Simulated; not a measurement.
CH$_{3}$BF$_{2}$O (`COB(F)F`). Charge 0, multiplicity 1.

Z-matrix (Å, degrees):
```
C
O 1 1.417
H 1 1.091 2 111.8
H 1 1.091 2 108.6 3 120.8
H 1 1.091 2 108.6 3 -120.8
B 2 1.338 1 122.7 3 0.0
F 6 1.328 2 123.0 1 -0.0
F 6 1.320 2 119.2 1 180.0
```

Problem. List the harmonic frequencies (cm⁻¹, unscaled) at PBE0-D4/def2-TZVP. (Best estimate.)

Solution. The program gave: 54, 160, 240, 449, 530, 681, 825, 1124, 1191, 1206, 1421, 1453, 1495, 1504, 1552, 3058, 3140, 3144.

Problem. Is this a minimum?

Solution. Yes, all 18 modes are real.

Problem. Give the ideal-gas thermochemistry at 298.15 K and 1 bar (rigid rotor, harmonic oscillator; point group Cs, symmetry number 1).

Solution. Zero-point energy 138.9 kJ/mol; H(298) − E = 155.9 kJ/mol; entropy 316.6 J/(mol·K), of which translation 163.5, rotation 106.6, vibration 46.5; G(298) − E = 61.5 kJ/mol. Modes under 100 cm⁻¹ are hindered rotations or soft bends, so the harmonic entropy is rough.

Wall-clock times of runs on this molecule (8 atoms): PBE0-D4/def2-TZVP relaxation, 45 s; PBE0-D4/def2-TZVP vibrational analysis, 1.9 min. They ran on 2 threads (processor not recorded). The program was a development build.
